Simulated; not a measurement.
All-electron atom: the nitrogen ion N3+ in [He] 2p2 (not the ground configuration). All-electron calculation, Dirac Kohn-Sham, PBE, spin-unpolarised, spherical densities, finite nucleus; open shells are shared between the two j in proportion to 2j + 1; Fermi nuclear charge, rms radius 2.5582 fm. Program: a radial shooting solver on a logarithmic mesh with Libxc functionals.

Unscreened Slater integrals over Kohn-Sham orbitals (cm^-1). Large and small components are both included.

integral,value
"F0(2p3/2,2p3/2)",190140
"F2(2p3/2,2p3/2)",89491
"F0(2p3/2,2p1/2)",190210
"G2(2p3/2,2p1/2)",89492
"F0(2p3/2,1s1/2)",263170
"G1(2p3/2,1s1/2)",34687
"F0(2p1/2,2p1/2)",190280
"F0(2p1/2,1s1/2)",263410
"G1(2p1/2,1s1/2)",34735
"F0(1s1/2,1s1/2)",904070

Timing: the run behind this took 0.05 s of wall time on one thread (processor not recorded).
